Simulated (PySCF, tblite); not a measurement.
Isomers of C5H9O2P, one GFN2-xTB conformer each. Single-point energies are computed at PBE0/pcSseg-1 (PySCF, gas phase, no added dispersion term), electronic only.

```tsv
SMILES	GFN2-xTB relative energy (kJ/mol)
C=CC[P@@H](=O)C(C)=O	102.9
C=C(C)PC(=O)OC	172.0
COC1=C[P@@H](=O)CC1	0.0
COC1=CC[P@H](=O)C1	8.1
C=CP(C)C(=O)OC	187.6
CC#C[P@@](=O)(O)CC	31.8
C=CC[P@@](=O)(O)C=C	51.8
C=C[P@@](C)(=O)C(C)=O	100.4
COC1=CCC[P@H]1=O	15.2
C#C[P@](=O)(O)CCC	66.8
```

Conformers: `[CH2:1]=[CH:2][CH2:3][P@@H:4](=[O:5])[C:6]([CH3:7])=[O:8]` with C1–C2–C3–P4 -107°, C2–C3–P4–O5 -55°, C3–P4–C6–C7 -116°; `[CH2:1]=[C:2]([CH3:3])[PH:4][C:5](=[O:6])[O:7][CH3:8]` with C1–C2–P4–C5 -107°, C2–P4–C5–O6 -56°, P4–C5–O7–C8 174°; `[CH3:1][O:2][C:3]1=[CH:4][P@@H:5](=[O:6])[CH2:7][CH2:8]1` with C1–O2–C3–C4 0°, C3–C4–P5–O6 -138°, C4–P5–C7–C8 23°, P5–C7–C8–C3 -27°, O2–C3–C8–C7 -161°; `[CH3:1][O:2][C:3]1=[CH:4][CH2:5][P@H:6](=[O:7])[CH2:8]1` with C1–O2–C3–C4 0°, C3–C4–C5–P6 -19°, C4–C5–P6–O7 150°, C5–P6–C8–C3 -24°, O2–C3–C8–P6 -162°; `[CH2:1]=[CH:2][P:3]([CH3:4])[C:5](=[O:6])[O:7][CH3:8]` with C1–C2–P3–C4 -28°, C2–P3–C5–O6 128°, P3–C5–O7–C8 -176°; `[CH3:1][C:2]#[C:3][P@@:4](=[O:5])([OH:6])[CH2:7][CH3:8]` with C3–P4–O6–H -111°, C3–P4–C7–C8 66°; `[CH2:1]=[CH:2][CH2:3][P@@:4](=[O:5])([OH:6])[CH:7]=[CH2:8]` with C1–C2–C3–P4 -111°, C2–C3–P4–O5 -50°, C3–P4–O6–H -129°, C3–P4–C7–C8 123°; `[CH2:1]=[CH:2][P@@:3]([CH3:4])(=[O:5])[C:6]([CH3:7])=[O:8]` with C1–C2–P3–C4 -129°, C2–P3–C6–C7 -105°; `[CH3:1][O:2][C:3]1=[CH:4][CH2:5][CH2:6][P@H:7]1=[O:8]` with C1–O2–C3–C4 -176°, C3–C4–C5–C6 -18°, C4–C5–C6–P7 25°, C5–C6–P7–O8 -148°, O2–C3–P7–C6 -170°; `[CH:1]#[C:2][P@:3](=[O:4])([OH:5])[CH2:6][CH2:7][CH3:8]` with C2–P3–O5–H 111°, C2–P3–C6–C7 56°, P3–C6–C7–C8 179°.

What does PBE0/pcSseg-1 give for the same structures?

| SMILES | PBE0/pcSseg-1 E (Eh) | PBE0/pcSseg-1 (kJ/mol) | GFN2-xTB (kJ/mol) | point group |
| --- | --- | --- | --- | --- |
| C=CC[P@@](=O)(O)C=C | -687.17284 | 0.0 | 51.8 | C1 |
| CC#C[P@@](=O)(O)CC | -687.16681 | 15.8 | 31.8 | C1 |
| COC1=C[P@@H](=O)CC1 | -687.16625 | 17.3 | 0.0 | C1 |
| C=C[P@@](C)(=O)C(C)=O | -687.16496 | 20.7 | 100.4 | C1 |
| COC1=CC[P@H](=O)C1 | -687.16135 | 30.2 | 8.1 | C1 |
| C#C[P@](=O)(O)CCC | -687.15274 | 52.8 | 66.8 | C1 |
| C=CP(C)C(=O)OC | -687.15181 | 55.2 | 187.6 | C1 |
| COC1=CCC[P@H]1=O | -687.14876 | 63.2 | 15.2 | C1 |
| C=CC[P@@H](=O)C(C)=O | -687.14850 | 63.9 | 102.9 | C1 |
| C=C(C)PC(=O)OC | -687.14752 | 66.5 | 172.0 | C1 |

GFN2-xTB puts COC1=C[P@@H](=O)CC1 lowest instead; measured from each level's own lowest isomer, the values differ by up to 132.4 kJ/mol (C=CP(C)C(=O)OC: 187.6 against 55.2). As drawn, the lowest has an O–H bond and a P=O bond, which the highest lacks; the highest has a C=O bond and a C(=O)–O unit, which the lowest lacks. Neighbours about 10 kJ/mol apart or less (CC#C[P@@](=O)(O)CC and COC1=C[P@@H](=O)CC1; COC1=C[P@@H](=O)CC1 and C=C[P@@](C)(=O)C(C)=O; C=C[P@@](C)(=O)C(C)=O and COC1=CC[P@H](=O)C1; C#C[P@](=O)(O)CCC and C=CP(C)C(=O)OC; others) can change places with a better method, another conformer or zero-point energy.

Which frontier levels, dipoles and rotational constants go with these structures?

```json
{"SMILES": "C=CC[P@@](=O)(O)C=C", "HOMO (eV, PBE0/pcSseg-1)": "-7.44", "LUMO (eV)": "-0.75", "dipole (D)": "2.30", "A, B, C (MHz)": "3518, 1054, 1034"}
{"SMILES": "CC#C[P@@](=O)(O)CC", "HOMO (eV, PBE0/pcSseg-1)": "-7.87", "LUMO (eV)": "-0.01", "dipole (D)": "3.47", "A, B, C (MHz)": "2266, 1114, 910.9"}
{"SMILES": "COC1=C[P@@H](=O)CC1", "HOMO (eV, PBE0/pcSseg-1)": "-7.21", "LUMO (eV)": "0.00", "dipole (D)": "4.82", "A, B, C (MHz)": "3720, 1105, 897.6"}
{"SMILES": "C=C[P@@](C)(=O)C(C)=O", "HOMO (eV, PBE0/pcSseg-1)": "-7.00", "LUMO (eV)": "-1.57", "dipole (D)": "1.66", "A, B, C (MHz)": "2162, 1386, 1283"}
{"SMILES": "COC1=CC[P@H](=O)C1", "HOMO (eV, PBE0/pcSseg-1)": "-6.86", "LUMO (eV)": "0.49", "dipole (D)": "5.00", "A, B, C (MHz)": "4960, 992.1, 862.6"}
{"SMILES": "C#C[P@](=O)(O)CCC", "HOMO (eV, PBE0/pcSseg-1)": "-8.13", "LUMO (eV)": "-0.29", "dipole (D)": "3.01", "A, B, C (MHz)": "2290, 1195, 968.9"}
{"SMILES": "C=CP(C)C(=O)OC", "HOMO (eV, PBE0/pcSseg-1)": "-6.69", "LUMO (eV)": "-0.27", "dipole (D)": "1.65", "A, B, C (MHz)": "2715, 1217, 963.5"}
{"SMILES": "COC1=CCC[P@H]1=O", "HOMO (eV, PBE0/pcSseg-1)": "-6.77", "LUMO (eV)": "-0.25", "dipole (D)": "2.89", "A, B, C (MHz)": "2544, 1713, 1083"}
{"SMILES": "C=CC[P@@H](=O)C(C)=O", "HOMO (eV, PBE0/pcSseg-1)": "-7.17", "LUMO (eV)": "-1.56", "dipole (D)": "1.51", "A, B, C (MHz)": "1969, 1488, 1176"}
{"SMILES": "C=C(C)PC(=O)OC", "HOMO (eV, PBE0/pcSseg-1)": "-6.93", "LUMO (eV)": "-0.17", "dipole (D)": "1.88", "A, B, C (MHz)": "3182, 1027, 940.3"}
```

What happens when harmonic zero-point energies from GFN2-xTB frequencies are added?

```csv
SMILES,ZPE (kJ/mol),electronic (kJ/mol),with ZPE (kJ/mol)
C=CC[P@@](=O)(O)C=C,337.5,0.0,0.0
CC#C[P@@](=O)(O)CC,339.9,15.8,18.2
COC1=C[P@@H](=O)CC1,346.5,17.3,26.3
C=C[P@@](C)(=O)C(C)=O,335.9,20.7,19.1
COC1=CC[P@H](=O)C1,344.0,30.2,36.6
C#C[P@](=O)(O)CCC,341.2,52.8,56.5
C=CP(C)C(=O)OC,338.9,55.2,56.6
COC1=CCC[P@H]1=O,345.8,63.2,71.5
C=CC[P@@H](=O)C(C)=O,334.9,63.9,61.3
C=C(C)PC(=O)OC,337.9,66.5,66.8
```

The zero-point energies span 11.6 kJ/mol. The lowest isomer stays, but the order above it changes.

Wall times with 17 atoms in the input, where recorded: PBE0/pcSseg-1 NMR shielding in PySCF (10 runs), 25 s to 1.8 min each. They ran on one thread of various AMD EPYC and Arm Neoverse processors (where recorded). Some hosts were shared with other jobs.
